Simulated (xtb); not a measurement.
xtb input (GFN1-xTB):

```bash
xtb mol.xyz --gfn 1 --opt tight --chrg 0 --uhf 1
```
mol.xyz:
```
5

C     -1.15878554    -0.23099395    -0.04654759
Si     0.47520641     0.09472832     0.01908870
H     -2.20799381    -0.44014462    -0.08869354
H      1.49426260    -0.96659357     0.10401088
H      1.01355473     1.46650544    -0.00327365
```

Output:

```
-----------------------------------------------------------
     |                   =====================                   |
     |                           x T B                           |
     |                   =====================                   |
     |                         S. Grimme                         |
     |          Mulliken Center for Theoretical Chemistry        |
     |                    University of Bonn                     |
      -----------------------------------------------------------

   xtb is free software: you can redistribute it and/or modify it under
   the terms of the GNU Lesser General Public License as published by
   the Free Software Foundation, either version 3 of the License, or
   (at your option) any later version.

   xtb is distributed in the hope that it will be useful,
   but WITHOUT ANY WARRANTY; without even the implied warranty of
   MERCHANTABILITY or FITNESS FOR A PARTICULAR PURPOSE.  See the
   GNU Lesser General Public License for more details.

   Cite this work as:
   * C. Bannwarth, E. Caldeweyher, S. Ehlert, A. Hansen, P. Pracht,
     J. Seibert, S. Spicher, S. Grimme, WIREs Comput. Mol. Sci., 2020, 11,
     e01493. DOI: 10.1002/wcms.1493

   for GFN2-xTB:
   * C. Bannwarth, S. Ehlert and S. Grimme., J. Chem. Theory Comput., 2019,
     15, 1652-1671. DOI: 10.1021/acs.jctc.8b01176
   for GFN1-xTB:
   * S. Grimme, C. Bannwarth, P. Shushkov, J. Chem. Theory Comput., 2017,
     13, 1989-2009. DOI: 10.1021/acs.jctc.7b00118
   for GFN0-xTB:
   * P. Pracht, E. Caldeweyher, S. Ehlert, S. Grimme, ChemRxiv, 2019, preprint.
     DOI: 10.26434/chemrxiv.8326202.v1
   for GFN-FF:
   * S. Spicher and S. Grimme, Angew. Chem. Int. Ed., 2020, 59, 15665-15673.
     DOI: 10.1002/anie.202004239

   for ALPB and GBSA implicit solvation:
   * S. Ehlert, M. Stahn, S. Spicher, S. Grimme, J. Chem. Theory Comput.,
     2021, 17, 4250-4261. DOI: 10.1021/acs.jctc.1c00471

   for ddCOSMO and CPCM-X implicit solvation:
   * M. Stahn, S. Ehlert, S. Grimme, J. Phys. Chem. A,
     2023, XX, XXXX-XXXX. DOI: 10.1021/acs.jpca.3c04382

   for DFT-D4:
   * E. Caldeweyher, C. Bannwarth and S. Grimme, J. Chem. Phys., 2017,
     147, 034112. DOI: 10.1063/1.4993215
   * E. Caldeweyher, S. Ehlert, A. Hansen, H. Neugebauer, S. Spicher,
     C. Bannwarth and S. Grimme, J. Chem. Phys., 2019, 150, 154122.
     DOI: 10.1063/1.5090222
   * E. Caldeweyher, J.-M. Mewes, S. Ehlert and S. Grimme, Phys. Chem. Chem. Phys.
     2020, 22, 8499-8512. DOI: 10.1039/D0CP00502A

   for sTDA-xTB:
   * S. Grimme and C. Bannwarth, J. Chem. Phys., 2016, 145, 054103.
     DOI: 10.1063/1.4959605

   in the mass-spec context:
   * V. Asgeirsson, C. Bauer and S. Grimme, Chem. Sci., 2017, 8, 4879.
[...]
 printout                       ...        0 min,  0.000 sec (  2.534%)

         :::::::::::::::::::::::::::::::::::::::::::::::::::::
         ::                     SUMMARY                     ::
         :::::::::::::::::::::::::::::::::::::::::::::::::::::
         :: total energy              -5.427280875034 Eh    ::
         :: gradient norm              0.000260877565 Eh/a0 ::
         :: HOMO-LUMO gap              3.427224562937 eV    ::
         ::.................................................::
         :: SCC energy                -5.511915774575 Eh    ::
         :: -> electrostatic           0.003964973984 Eh    ::
         :: repulsion energy           0.085632670916 Eh    ::
         :: dispersion energy         -0.000997771375 Eh    ::
         :: halogen bond corr.         0.000000000000 Eh    ::
         :: add. restraining           0.000000000000 Eh    ::
         :: total charge               0.000000000000 e     ::
         :::::::::::::::::::::::::::::::::::::::::::::::::::::

           -------------------------------------------------
          |                Property Printout                |
           -------------------------------------------------

    * Orbital Energies and Occupations

         #    Occupation            Energy/Eh            Energy/eV
      -------------------------------------------------------------
         1        2.0000           -0.6275067             -17.0753
         2        2.0000           -0.5555653             -15.1177
         3        2.0000           -0.4817654             -13.1095
         4        2.0000           -0.4772651             -12.9870
         5        1.9944           -0.3886735             -10.5763
         6        1.0056           -0.3788153             -10.3081 (HOMO)
         7                         -0.2528671              -6.8809 (LUMO)
         8                         -0.2155219              -5.8646
         9                         -0.1584304              -4.3111
        10                         -0.1135144              -3.0889
        11                         -0.0720885              -1.9616
        12                         -0.0717857              -1.9534
        13                         -0.0408248              -1.1109
        14                         -0.0184239              -0.5013
        15                          0.0523083               1.4234
        16                          0.3504548               9.5364
        17                          0.8253697              22.4595
       ...                                ...                  ...
        19                          1.5262290              41.5308
      -------------------------------------------------------------
                  HL-Gap            0.1259482 Eh            3.4272 eV
             Fermi-level           -0.3497928 Eh           -9.5183 eV

  Mulliken/CM5 charges         n(s)   n(p)   n(d)
     1C    -0.23527 -0.22968   1.122  3.113  0.000
     2Si    0.24754  0.00913   1.315  1.857  0.580
     3H     0.05797  0.11171   0.942  0.000  0.000
     4H    -0.03511  0.05442   1.035  0.000  0.000
     5H    -0.03511  0.05442   1.035  0.000  0.000

Wiberg/Mayer (AO) data.
largest (>0.10) Wiberg bond orders for each atom

 ---------------------------------------------------------------------------
     #   Z sym  total        # sym  WBO       # sym  WBO       # sym  WBO
 ---------------------------------------------------------------------------
     1   6 C    3.268 --     2 Si   2.217     3 H    0.959
     2  14 Si   4.083 --     1 C    2.217     5 H    0.917     4 H    0.917
     3   1 H    0.996 --     1 C    0.959
     4   1 H    0.996 --     2 Si   0.917
     5   1 H    0.996 --     2 Si   0.917
 ---------------------------------------------------------------------------
Note: The following floating-point exceptions are signalling: IEEE_DENORMAL
normal termination of xtb

Topologies differ in total number of bonds
Writing topology from bond orders to xtbtopo.mol

 dipole moment from electron density (au)
     X       Y       Z
   1.1433   0.2279   0.0459  total (Debye):    2.965

           -------------------------------------------------
          |                Geometry Summary                 |
           -------------------------------------------------

      molecular mass/u    :       43.1200569
   center of mass at/Å    :       -0.0000667      -0.0000133      -0.0000027
  moments of inertia/u·Å² :        0.2956681E+01   0.3223342E+02   0.3519011E+02
rotational constants/cm⁻¹ :        0.5701539E+01   0.5229861E+00   0.4790447E+00

 * 3 selected distances

     #   Z          #   Z                                           value/Å
     1   6 C        2  14 Si                                      1.6825723 (max)
     2  14 Si       4   1 H                                       1.4406935
     2  14 Si       5   1 H                                       1.4406935 (min)

 * 2 distinct bonds (by element types)

   Z      Z             #   av. dist./Å        max./Å        min./Å
   1 H   14 Si          2     1.4406935     1.4406935     1.4406935
   6 C   14 Si          1     1.6825723     1.6825723     1.6825723

optimized geometry written to: xtbopt.xyz

           -------------------------------------------------
          | TOTAL ENERGY               -5.427280875034 Eh   |
          | GRADIENT NORM               0.000260877565 Eh/α |
          | HOMO-LUMO GAP               3.427224562937 eV   |
           -------------------------------------------------

------------------------------------------------------------------------
------------------------------------------------------------------------
 total:
 SCF:
 ANC optimizer:
```
